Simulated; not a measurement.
CH₄ClFOSn, SMILES `C[O][SnH]([F])[Cl]`. Charge 0, multiplicity 1. Sn: def2 effective core potential.

```csv
atom,x (Å),y (Å),z (Å)
C1,0.150,-0.995,1.098
O2,-0.767,-0.030,0.617
Sn3,-0.374,1.039,-0.942
F4,1.188,2.054,-0.519
Cl5,0.305,-0.355,-2.647
H6,-0.335,-1.521,1.924
H7,1.068,-0.531,1.474
H8,0.416,-1.730,0.331
H9,-1.650,2.069,-1.335
```

**Question.** What are the harmonic wavenumbers in cm⁻¹ at PBE0-D4/def2-TZVP (finite differences of forces, unscaled)? (Estimate.)

**Answer.** Computed: 52, 98, 109, 146, 188, 258, 385, 533, 544, 588, 632, 1102, 1177, 1193, 1475, 1493, 1498, 2023, 3018, 3085, 3114.

**Question.** Is this a minimum?

**Answer.** Yes, all 21 modes are real.

**Question.** Give the ideal-gas thermochemistry at 298.15 K and 1 bar (rigid rotor, harmonic oscillator; point group C1, symmetry number 1).

**Answer.** Zero-point energy 135.8 kJ/mol; H(298) − E = 159.1 kJ/mol; entropy 383.0 J/(mol·K), of which translation 175.3, rotation 118.3, vibration 89.5; G(298) − E = 44.9 kJ/mol. Modes under 100 cm⁻¹ are hindered rotations or soft bends, so the harmonic entropy is rough.

**Question.** And at 400, 500, 600, 800 and 1000 K?

**Answer.** 
```csv
T (K),H − E (kJ/mol),S (J/mol/K),G − E (kJ/mol)
400,171.0,417.1,4.1
500,183.9,445.9,-39.0
600,197.9,471.4,-84.9
800,228.3,515.0,-183.7
1000,261.3,551.7,-290.5
```

Wall times of runs on this molecule (9 atoms): PBE0-D4/def2-TZVP relaxation, 35 s; PBE0-D4/def2-TZVP vibrational analysis, 2 min. They ran on 4 threads (processor not recorded). The program was a development build.
